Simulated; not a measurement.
Neutral livermorium, configuration [Rn] 5f14 6d10 7s2 7p4 (a chosen configuration; the ground configuration is not known). Calculated with a radial shooting solver on a logarithmic mesh with Libxc functionals: Dirac Kohn-Sham, BLYP, spin-unpolarised, spherical densities, finite nucleus; open shells are shared between the two j in proportion to 2j + 1; Fermi nuclear charge, rms radius 6.12 fm (estimated from 0.836 A^(1/3) + 0.57 fm).

X-ray form factor f0, the Fourier transform of the density (f0(0) = 116):

| sin(theta)/lambda (1/angstrom) | f0 (electrons) |
|---|---|
| 0.05 | 114.280 |
| 0.1 | 110.020 |
| 0.15 | 104.702 |
| 0.2 | 99.178 |
| 0.25 | 93.790 |
| 0.3 | 88.683 |
| 0.4 | 79.516 |
| 0.5 | 71.732 |
| 0.6 | 65.123 |
| 0.8 | 54.585 |
| 1 | 46.706 |
| 1.25 | 39.521 |
| 1.5 | 34.269 |
| 2 | 26.497 |

Timing: the calculation behind this needed 0.23 s of wall time on one thread (processor not recorded).
